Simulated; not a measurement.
Results of a calculation; reference values are marked as such.
Rn, 86 electrons, occupied as [Hg] 6p5 6d1 (not the ground configuration). Level of theory: non-relativistic Kohn-Sham, r2SCAN, spin-polarised, spherical densities, point nucleus; open shells are filled with parallel spins first (spin-orbit coupling, left out, can overturn this in heavy ions); meta-GGA in the generalised Kohn-Sham scheme; relativity is left out, which matters for an element this heavy (a radial shooting solver on a logarithmic mesh with Libxc functionals).

Unscreened Slater integrals over Kohn-Sham orbitals (eV). They are taken over the spin-up orbitals.

F0(6d,6d): 4.0106
F2(6d,6d): 1.8154
F4(6d,6d): 1.1254
F0(6d,6p): 5.4505
F2(6d,6p): 1.9227
G1(6d,6p): 1.8572
G3(6d,6p): 1.1312
F0(6d,6s): 5.5606
G2(6d,6s): 1.0259
F0(6d,5d): 5.7849
F2(6d,5d): 0.72222
F4(6d,5d): 0.25728
G0(6d,5d): 0.11455
G2(6d,5d): 0.14524
G4(6d,5d): 0.12117
F0(6p,6p): 10.057
F2(6p,6p): 5.4712
F0(6p,6s): 10.775
G1(6p,6s): 7.2674
F0(6p,5d): 12.478
F2(6p,5d): 3.7038
G1(6p,5d): 1.0591
G3(6p,5d): 0.99991
F0(6s,6s): 11.718
F0(6s,5d): 14.203
G2(6s,5d): 1.7147
F0(5d,5d): 23.090
F2(5d,5d): 12.233
F4(5d,5d): 8.2758

Derived for the open shells (J is the average intra-shell exchange parameter used in DFT+U). 6p: J = F2/5 = 1.094 eV. 6d: Racah B = F2/49 - 5 F4/441 = 0.02429 eV, C = 35 F4/441 = 0.08931 eV, C/B = 3.68, F4/F2 = 0.620, J = (F2 + F4)/14 = 0.2101 eV.

Cost: the calculation behind this took 0.17 s of wall time on one thread (processor not recorded).
